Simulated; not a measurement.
# Nudged elastic band run: CH9N2OPSi

input.yaml

```yaml
crystal:
  periodic: [false, false, false]
  atoms:
    - { symbol: O, position_ang: [-0.205575, -1.129023, 1.778707] }
    - { symbol: C, position_ang: [0.932727, -1.359023, 0.968998] }
    - { symbol: "N", position_ang: [1.378999, -0.238606, 0.191796] }
    - { symbol: Si, position_ang: [0.519624, 0.397958, -1.176398] }
    - { symbol: "N", position_ang: [-0.766171, 1.539352, -0.927786] }
    - { symbol: P, position_ang: [-2.36498, 1.259291, -0.342553] }
    - { symbol: H, position_ang: [0.014604, -0.414927, 2.392857] }
    - { symbol: H, position_ang: [1.773096, -1.721405, 1.579165] }
    - { symbol: H, position_ang: [0.628672, -2.164745, 0.294703] }
    - { symbol: H, position_ang: [2.02668, 0.371018, 0.676275] }
    - { symbol: H, position_ang: [-0.05026, -0.807819, -1.832836] }
    - { symbol: H, position_ang: [1.520544, 1.131596, -1.999614] }
    - { symbol: H, position_ang: [-0.578015, 2.516876, -1.108366] }
    - { symbol: H, position_ang: [-2.766697, 0.194188, -1.203438] }
    - { symbol: H, position_ang: [-2.084947, 0.37467, 0.737988] }
basis:
  gaussian: { orbitals: "6-31G*" }
hamiltonian:
  xc: pbe0
neb:
  order_check: false
  images: 7
  f_tol: 0.05
  max_iterations: 60
  final_atoms:
    - { symbol: O, position_ang: [2.82726103, -1.69509989, 2.8746681] }
    - { symbol: C, position_ang: [2.28298035, -0.82897821, 2.06349528] }
    - { symbol: "N", position_ang: [-0.15980319, -0.94095889, 0.11609179] }
    - { symbol: Si, position_ang: [-0.12259041, 0.12017887, -1.22957014] }
    - { symbol: "N", position_ang: [-0.95733497, 1.65700194, -1.180667] }
    - { symbol: P, position_ang: [-2.64687613, 1.93940943, -1.28275512] }
    - { symbol: H, position_ang: [2.12007471, -2.18167303, 3.3325005] }
    - { symbol: H, position_ang: [-1.0038422, -1.43829294, 0.36456945] }
    - { symbol: H, position_ang: [3.17382185, -0.34254207, 1.59945834] }
    - { symbol: H, position_ang: [0.46036873, -0.7925502, 0.91680924] }
    - { symbol: H, position_ang: [-0.74016329, -0.60833689, -2.37086574] }
    - { symbol: H, position_ang: [1.30727323, 0.47923114, -1.44905993] }
    - { symbol: H, position_ang: [-0.44170607, 2.48173295, -0.90340547] }
    - { symbol: H, position_ang: [-2.95228869, 1.15097462, -2.43101054] }
    - { symbol: H, position_ang: [-3.16887396, 0.94930416, -0.39076075] }
  initial_path:
    images:
      - { positions_ang: [[-0.205575, -1.129023, 1.778707], [0.932727, -1.359023, 0.968998], [1.378999, -0.238606, 0.191796], [0.519624, 0.397958, -1.176398], [-0.766171, 1.539352, -0.927786], [-2.36498, 1.259291, -0.342553], [0.014604, -0.414927, 2.392857], [1.773096, -1.721405, 1.579165], [0.628672, -2.164745, 0.294703], [2.02668, 0.371018, 0.676275], [-0.05026, -0.807819, -1.832836], [1.520544, 1.131596, -1.999614], [-0.578015, 2.516876, -1.108366], [-2.766697, 0.194188, -1.203438], [-2.084947, 0.37467, 0.737988]] }
      - { positions_ang: [[0.15083287, -1.48057654, 1.55303465], [1.07921503, -1.31090323, 1.00611837], [1.14841827, -0.25281425, 0.29616401], [0.46958385, 0.32008861, -1.13630279], [-0.73687302, 1.52672793, -0.93787354], [-2.34955506, 1.26405786, -0.40231272], [0.0680355, -0.93642409, 2.04410607], [1.43699928, -1.50770931, 1.63411433], [1.0980175, -1.85746909, 0.40329624], [1.6725346, 0.43382957, 0.7778724], [-0.15664726, -0.86221759, -1.79786619], [1.5330771, 0.95089888, -1.89846963], [-0.58634332, 2.38192478, -1.29921583], [-2.62483995, 0.353897, -0.70765233], [-2.22415439, 0.92609048, 0.49448497]] }
      - { positions_ang: [[0.50724074, -1.83213007, 1.3273623], [1.22570306, -1.26278347, 1.04323874], [0.91783753, -0.2670225, 0.40053202], [0.4195437, 0.24221922, -1.09620759], [-0.70757503, 1.51410385, -0.94796109], [-2.33413012, 1.26882471, -0.46207244], [0.12146701, -1.45792119, 1.69535515], [1.10090256, -1.29401361, 1.68906366], [1.56736299, -1.55019318, 0.51188948], [1.3183892, 0.49664114, 0.87946979], [-0.26303451, -0.91661618, -1.76289638], [1.54561021, 0.77020175, -1.79732527], [-0.59467165, 2.24697356, -1.49006565], [-2.4829829, 0.513606, -0.21186666], [-2.36336178, 1.47751097, 0.25098193]] }
      - { positions_ang: [[0.86364861, -2.18368361, 1.10168995], [1.37219109, -1.2146637, 1.08035911], [0.6872568, -0.28123076, 0.50490003], [0.36950354, 0.16434983, -1.05611238], [-0.67827705, 1.50147978, -0.95804863], [-2.31870518, 1.27359157, -0.52183216], [0.17489851, -1.97941828, 1.34660422], [0.76480584, -1.08031792, 1.74401299], [2.03670849, -1.24291727, 0.62048272], [0.96424379, 0.5594527, 0.98106719], [-0.36942177, -0.97101477, -1.72792657], [1.55814331, 0.58950463, -1.6961809], [-0.60299997, 2.11202234, -1.68091548], [-2.34112585, 0.67331501, 0.28391902], [-2.50256917, 2.02893145, 0.0074789]] }
      - { positions_ang: [[1.22005648, -2.53523714, 0.8760176], [1.51867912, -1.16654393, 1.11747948], [0.45667607, -0.29543901, 0.60926803], [0.31946339, 0.08648044, -1.01601718], [-0.64897907, 1.48885571, -0.96813617], [-2.30328024, 1.27835843, -0.58159189], [0.22833002, -2.50091538, 0.99785329], [0.42870912, -0.86662223, 1.79896233], [2.50605399, -0.93564136, 0.72907596], [0.61009839, 0.62226427, 1.08266458], [-0.47580902, -1.02541336, -1.69295676], [1.57067641, 0.4088075, -1.59503653], [-0.61132829, 1.97707112, -1.87176531], [-2.1992688, 0.83302401, 0.77970469], [-2.64177657, 2.58035194, -0.23602414]] }
      - { positions_ang: [[1.62185762, -2.32520283, 1.37568022], [1.70975443, -1.0821525, 1.35398343], [0.30255625, -0.45681898, 0.48597397], [0.20894994, 0.09490505, -1.06940542], [-0.72606804, 1.53089226, -1.02126888], [-2.38917922, 1.44362118, -0.75688269], [0.70126619, -2.42110479, 1.58151509], [0.07057129, -1.00953991, 1.44036411], [2.67299595, -0.78736654, 0.94667156], [0.57266598, 0.26856065, 1.04120075], [-0.54189759, -0.92114424, -1.86243401], [1.50482562, 0.42641341, -1.55854238], [-0.56892274, 2.10323658, -1.62967535], [-2.38752377, 0.91251166, -0.02297412], [-2.77355091, 2.17258999, -0.27470829]] }
      - { positions_ang: [[2.02365875, -2.11516851, 1.87534285], [1.90082974, -0.99776107, 1.59048738], [0.14843644, -0.61819895, 0.36267991], [0.09843649, 0.10332965, -1.12279366], [-0.80315702, 1.57292882, -1.07440159], [-2.47507819, 1.60888393, -0.9321735], [1.17420236, -2.3412942, 2.1651769], [-0.28756654, -1.15245759, 1.08176589], [2.83993792, -0.63909171, 1.16426715], [0.53523356, -0.08514296, 0.99973691], [-0.60798615, -0.81687513, -2.03191125], [1.43897482, 0.44401932, -1.52204823], [-0.52651718, 2.22940204, -1.38758539], [-2.57577874, 0.99199931, -0.82565292], [-2.90532526, 1.76482805, -0.31339244]] }
      - { positions_ang: [[2.42545989, -1.9051342, 2.37500547], [2.09190504, -0.91336964, 1.82699133], [-0.00568337, -0.77957892, 0.23938585], [-0.01207696, 0.11175426, -1.1761819], [-0.88024599, 1.61496538, -1.1275343], [-2.56097716, 1.77414668, -1.10746431], [1.64713854, -2.26148362, 2.7488387], [-0.64570437, -1.29537526, 0.72316767], [3.00687989, -0.49081689, 1.38186275], [0.49780115, -0.43884658, 0.95827307], [-0.67407472, -0.71260601, -2.2013885], [1.37312402, 0.46162523, -1.48555408], [-0.48411163, 2.35556749, -1.14549543], [-2.76403372, 1.07148697, -1.62833173], [-3.03709961, 1.3570661, -0.3520766]] }
      - { positions_ang: [[2.82726103, -1.69509989, 2.8746681], [2.28298035, -0.82897821, 2.06349528], [-0.15980319, -0.94095889, 0.11609179], [-0.12259041, 0.12017887, -1.22957014], [-0.95733497, 1.65700194, -1.180667], [-2.64687613, 1.93940943, -1.28275512], [2.12007471, -2.18167303, 3.3325005], [-1.0038422, -1.43829294, 0.36456945], [3.17382185, -0.34254207, 1.59945834], [0.46036873, -0.7925502, 0.91680924], [-0.74016329, -0.60833689, -2.37086574], [1.30727323, 0.47923114, -1.44905993], [-0.44170607, 2.48173295, -0.90340547], [-2.95228869, 1.15097462, -2.43101054], [-3.16887396, 0.94930416, -0.39076075]] }
```

Launched with:

```bash
$ dft run input.yaml --threads 2 --pin off --max-ram 3072MiB --backend cpu --events-out ev --progress --plain --runs-dir out
```

Output, in part (warnings, iteration lines, the closing report on the highest movable image, with atoms numbered from 0):

```
NEB end point (image 0): max|allowed force component| = 2.921e-2 eV/Å (the criterion of neb.relax_end_points is 1.000e-2)
NEB end point (image 8): max|allowed force component| = 3.959e-2 eV/Å (the criterion of neb.relax_end_points is 1.000e-2)
NEB iter   1: max|band force component| = 1.624e2 eV/Å  barrier→ = 75.9554 eV  barrier← = 72.9100 eV  Δτ_max = 0.2000 Å  (247 SCF iters)
NEB iter   2: max|band force component| = 4.994e1 eV/Å  barrier→ = 27.4539 eV  barrier← = 24.4085 eV  Δτ_max = 0.2000 Å  (234 SCF iters)
NEB iter   3: max|band force component| = 2.792e1 eV/Å  barrier→ = 11.3436 eV  barrier← = 8.2981 eV  Δτ_max = 0.2000 Å  (213 SCF iters)
NEB iter   4: max|band force component| = 1.292e1 eV/Å  barrier→ = 6.0322 eV  barrier← = 2.9868 eV  Δτ_max = 0.1988 Å  (218 SCF iters)
NEB iter   5: max|band force component| = 5.174e0 eV/Å  barrier→ = 4.1030 eV  barrier← = 1.0575 eV  Δτ_max = 0.2000 Å  (218 SCF iters)
NEB iter   6: max|band force component| = 2.795e0 eV/Å  barrier→ = 3.7446 eV  barrier← = 0.6992 eV  Δτ_max = 0.2000 Å  (231 SCF iters)
NEB iter   7: max|band force component| = 8.406e0 eV/Å  barrier→ = 4.8188 eV  barrier← = 1.7733 eV  Δτ_max = 0.1001 Å  (221 SCF iters)
NEB iter   8: max|band force component| = 5.055e0 eV/Å  barrier→ = 3.6405 eV  barrier← = 0.5950 eV  Δτ_max = 0.1995 Å  (215 SCF iters)
NEB iter   9: max|band force component| = 1.765e0 eV/Å  barrier→ = 3.3538 eV  barrier← = 0.3084 eV  Δτ_max = 0.2000 Å  (211 SCF iters)
NEB iter  10: max|band force component| = 8.477e-1 eV/Å  barrier→ = 3.3226 eV  barrier← = 0.2771 eV  Δτ_max = 0.2000 Å  (207 SCF iters)
NEB iter  11: max|band force component| = 1.498e0 eV/Å  barrier→ = 3.4855 eV  barrier← = 0.4401 eV  Δτ_max = 0.1008 Å  (219 SCF iters)
NEB iter  12: max|band force component| = 4.376e-1 eV/Å  barrier→ = 3.2840 eV  barrier← = 0.2385 eV  CI = image 5  Δτ_max = 0.2000 Å  (210 SCF iters)
NEB iter  13: max|band force component| = 1.235e0 eV/Å  barrier→ = 3.3669 eV  barrier← = 0.3215 eV  CI = image 5  Δτ_max = 0.1005 Å  (217 SCF iters)
NEB iter  14: max|band force component| = 5.428e-1 eV/Å  barrier→ = 3.2748 eV  barrier← = 0.2293 eV  CI = image 5  Δτ_max = 0.1977 Å  (204 SCF iters)
NEB iter  15: max|band force component| = 6.660e-1 eV/Å  barrier→ = 3.2351 eV  barrier← = 0.1897 eV  CI = image 5  Δτ_max = 0.1004 Å  (210 SCF iters)
NEB iter  16: max|band force component| = 4.367e-1 eV/Å  barrier→ = 3.2112 eV  barrier← = 0.1657 eV  CI = image 5  Δτ_max = 0.1819 Å  (210 SCF iters)
NEB iter  17: max|band force component| = 3.792e-1 eV/Å  barrier→ = 3.2101 eV  barrier← = 0.1647 eV  CI = image 5  Δτ_max = 0.1438 Å  (218 SCF iters)
NEB iter  18: max|band force component| = 5.474e-1 eV/Å  barrier→ = 3.2209 eV  barrier← = 0.1754 eV  CI = image 5  Δτ_max = 0.0726 Å  (208 SCF iters)
NEB iter  19: max|band force component| = 4.300e-1 eV/Å  barrier→ = 3.2046 eV  barrier← = 0.1592 eV  CI = image 5  Δτ_max = 0.1453 Å  (201 SCF iters)
NEB iter  20: max|band force component| = 4.521e-1 eV/Å  barrier→ = 3.2066 eV  barrier← = 0.1612 eV  CI = image 6  Δτ_max = 0.0729 Å  (202 SCF iters)
NEB iter  21: max|band force component| = 3.378e-1 eV/Å  barrier→ = 3.1815 eV  barrier← = 0.1361 eV  CI = image 6  Δτ_max = 0.0725 Å  (212 SCF iters)
NEB iter  22: max|band force component| = 3.421e-1 eV/Å  barrier→ = 3.1650 eV  barrier← = 0.1196 eV  CI = image 5  Δτ_max = 0.0725 Å  (210 SCF iters)
NEB iter  23: max|band force component| = 2.918e-1 eV/Å  barrier→ = 3.1615 eV  barrier← = 0.1161 eV  CI = image 6  Δτ_max = 0.0723 Å  (204 SCF iters)
NEB iter  24: max|band force component| = 2.304e-1 eV/Å  barrier→ = 3.1595 eV  barrier← = 0.1140 eV  CI = image 5  Δτ_max = 0.1483 Å  (194 SCF iters)
NEB iter  25: max|band force component| = 5.230e-1 eV/Å  barrier→ = 3.2112 eV  barrier← = 0.1657 eV  CI = image 6  Δτ_max = 0.0726 Å  (211 SCF iters)
NEB iter  26: max|band force component| = 4.014e-1 eV/Å  barrier→ = 3.1749 eV  barrier← = 0.1294 eV  CI = image 6  Δτ_max = 0.0722 Å  (207 SCF iters)
NEB iter  27: max|band force component| = 5.615e-1 eV/Å  barrier→ = 3.1655 eV  barrier← = 0.1201 eV  CI = image 5  Δτ_max = 0.0361 Å  (212 SCF iters)
NEB iter  28: max|band force component| = 4.568e-1 eV/Å  barrier→ = 3.1567 eV  barrier← = 0.1113 eV  CI = image 5  Δτ_max = 0.0721 Å  (213 SCF iters)
NEB iter  29: max|band force component| = 3.956e-1 eV/Å  barrier→ = 3.1544 eV  barrier← = 0.1089 eV  CI = image 5  Δτ_max = 0.0724 Å  (196 SCF iters)
NEB iter  30: max|band force component| = 4.391e-1 eV/Å  barrier→ = 3.1534 eV  barrier← = 0.1080 eV  CI = image 6  Δτ_max = 0.0724 Å  (213 SCF iters)
NEB iter  31: max|band force component| = 3.304e-1 eV/Å  barrier→ = 3.1557 eV  barrier← = 0.1102 eV  CI = image 5  Δτ_max = 0.0718 Å  (200 SCF iters)
NEB iter  32: max|band force component| = 4.105e-1 eV/Å  barrier→ = 3.1482 eV  barrier← = 0.1027 eV  CI = image 6  Δτ_max = 0.0728 Å  (210 SCF iters)
NEB iter  33: max|band force component| = 2.238e-1 eV/Å  barrier→ = 3.1478 eV  barrier← = 0.1023 eV  CI = image 6  Δτ_max = 0.0724 Å  (210 SCF iters)
NEB iter  34: max|band force component| = 2.278e-1 eV/Å  barrier→ = 3.1461 eV  barrier← = 0.1006 eV  CI = image 5  Δτ_max = 0.0362 Å  (207 SCF iters)
NEB iter  35: max|band force component| = 3.151e-1 eV/Å  barrier→ = 3.1435 eV  barrier← = 0.0980 eV  CI = image 6  Δτ_max = 0.0362 Å  (206 SCF iters)
NEB iter  36: max|band force component| = 1.883e-1 eV/Å  barrier→ = 3.1443 eV  barrier← = 0.0988 eV  CI = image 5  Δτ_max = 0.0362 Å  (198 SCF iters)
NEB iter  37: max|band force component| = 2.980e-1 eV/Å  barrier→ = 3.1446 eV  barrier← = 0.0992 eV  CI = image 6  Δτ_max = 0.0362 Å  (197 SCF iters)
NEB iter  38: max|band force component| = 3.451e-1 eV/Å  barrier→ = 3.1434 eV  barrier← = 0.0980 eV  CI = image 6  Δτ_max = 0.0726 Å  (205 SCF iters)
NEB iter  39: max|band force component| = 2.936e-1 eV/Å  barrier→ = 3.1463 eV  barrier← = 0.1008 eV  CI = image 6  Δτ_max = 0.0727 Å  (206 SCF iters)
NEB iter  40: max|band force component| = 2.165e-1 eV/Å  barrier→ = 3.1436 eV  barrier← = 0.0982 eV  CI = image 6  Δτ_max = 0.0724 Å  (204 SCF iters)
NEB iter  41: max|band force component| = 2.226e-1 eV/Å  barrier→ = 3.1438 eV  barrier← = 0.0984 eV  CI = image 6  Δτ_max = 0.0361 Å  (195 SCF iters)
NEB iter  42: max|band force component| = 1.467e-1 eV/Å  barrier→ = 3.1445 eV  barrier← = 0.0991 eV  CI = image 6  Δτ_max = 0.0363 Å  (198 SCF iters)
NEB iter  43: max|band force component| = 2.873e-1 eV/Å  barrier→ = 3.1446 eV  barrier← = 0.0992 eV  CI = image 6  Δτ_max = 0.0181 Å  (198 SCF iters)
NEB iter  44: max|band force component| = 2.153e-1 eV/Å  barrier→ = 3.1448 eV  barrier← = 0.0993 eV  CI = image 6  Δτ_max = 0.0363 Å  (201 SCF iters)
NEB iter  45: max|band force component| = 7.832e-2 eV/Å  barrier→ = 3.1449 eV  barrier← = 0.0994 eV  CI = image 6  Δτ_max = 0.0717 Å  (193 SCF iters)
NEB iter  46: max|band force component| = 2.992e-1 eV/Å  barrier→ = 3.1461 eV  barrier← = 0.1007 eV  CI = image 6  Δτ_max = 0.0364 Å  (194 SCF iters)
NEB iter  47: max|band force component| = 8.919e-2 eV/Å  barrier→ = 3.1450 eV  barrier← = 0.0996 eV  CI = image 6  Δτ_max = 0.0720 Å  (182 SCF iters)
NEB iter  48: max|band force component| = 1.537e-1 eV/Å  barrier→ = 3.1453 eV  barrier← = 0.0999 eV  CI = image 6  Δτ_max = 0.0363 Å  (203 SCF iters)
NEB iter  49: max|band force component| = 1.632e-1 eV/Å  barrier→ = 3.1457 eV  barrier← = 0.1002 eV  CI = image 6  Δτ_max = 0.0181 Å  (202 SCF iters)
NEB iter  50: max|band force component| = 8.651e-2 eV/Å  barrier→ = 3.1457 eV  barrier← = 0.1003 eV  CI = image 6  Δτ_max = 0.0182 Å  (188 SCF iters)
NEB iter  51: max|band force component| = 9.770e-2 eV/Å  barrier→ = 3.1458 eV  barrier← = 0.1004 eV  CI = image 6  Δτ_max = 0.0090 Å  (188 SCF iters)
NEB iter  52: max|band force component| = 6.487e-2 eV/Å  barrier→ = 3.1459 eV  barrier← = 0.1004 eV  CI = image 6  Δτ_max = 0.0181 Å  (169 SCF iters)
NEB iter  53: max|band force component| = 4.025e-2 eV/Å  barrier→ = 3.1459 eV  barrier← = 0.1005 eV  CI = image 6  Δτ_max = 0.0000 Å  (387 SCF iters)
Total energy: -23359.73660343 eV, -858.4544863778 hartree
Atom 0 at     2.055061    -2.511793     1.321714 Å, force     0.020777    -0.001733     0.009801 eV/Å
Atom 1 at     2.080594    -1.333174     1.924469 Å, force    -0.002304    -0.008717    -0.004481 eV/Å
Atom 2 at     0.249193     0.058587     0.832012 Å, force     0.006187     0.003112     0.002530 eV/Å
Atom 3 at     0.078597     0.250481    -0.880745 Å, force     0.000238    -0.001893     0.002979 eV/Å
Atom 4 at    -0.920390     1.549603    -1.468121 Å, force    -0.004162     0.000739    -0.001809 eV/Å
Atom 5 at    -2.620391     1.738527    -1.291175 Å, force     0.002252     0.000860    -0.000484 eV/Å
Atom 6 at     1.518344    -3.109580     1.865967 Å, force    -0.010952     0.006436    -0.001190 eV/Å
Atom 7 at    -0.451244    -0.445143     1.358431 Å, force    -0.003325    -0.001486    -0.001149 eV/Å
Atom 8 at     2.740364    -0.746126     1.239054 Å, force    -0.007143     0.000707    -0.007213 eV/Å
Atom 9 at     0.646658     0.790623     1.406845 Å, force    -0.001472     0.001268     0.000086 eV/Å
Atom 10 at    -0.511225    -1.038150    -1.330133 Å, force    -0.000831     0.000719    -0.001279 eV/Å
Atom 11 at     1.424230     0.520837    -1.452964 Å, force     0.000225     0.000239     0.000750 eV/Å
Atom 12 at    -0.477869     2.337582    -1.921357 Å, force     0.000779     0.000392     0.001299 eV/Å
Atom 13 at    -3.053868     0.434169    -1.674262 Å, force     0.000173     0.000228     0.000126 eV/Å
Atom 14 at    -2.779752     1.452956     0.099764 Å, force    -0.000443    -0.000871     0.000034 eV/Å
Dipole moment:    -0.123956    -0.107162     0.091416 e Å
```

The run converged. Neighbouring images differ by up to 2.7 eV, so the band resolves the path poorly. A vibrational analysis at the climbing image gives no mode beyond 40i cm⁻¹: the surface is too flat there to confirm a saddle point. The orbitals stay closed-shell, which can raise the energy where a bond breaks towards radicals; this wasn't checked here.

Final band (atoms are numbered from 1 in the order of the input):

| image | path coordinate (Å) | energy (eV) | C2–N3 (Å) | C2–H8 (Å) | N3–H8 (Å) |
| --- | --- | --- | --- | --- | --- |
| 0 | 0.00 | 0.00 | 1.43 | 1.10 | 2.07 |
| 1 | 2.03 | 0.04 | 1.44 | 1.10 | 2.06 |
| 2 | 4.05 | 0.14 | 1.44 | 1.10 | 2.06 |
| 3 | 6.08 | 0.16 | 1.44 | 1.10 | 2.08 |
| 4 | 8.10 | 0.38 | 1.47 | 1.09 | 2.04 |
| 5 | 10.13 | 3.07 | 2.82 | 2.04 | 1.02 |
| 6 | 12.16 | 3.15 | 2.55 | 2.74 | 1.01 |
| 7 | 14.31 | 3.10 | 2.77 | 3.29 | 1.01 |
| 8 | 16.46 | 3.05 | 3.13 | 3.75 | 1.01 |

Time of the run: 22 min on 2 threads of Intel(R) Xeon(R) Platinum 8375C CPU @ 2.90GHz (Ice Lake), on a shared host, peak memory 0.32 GiB.
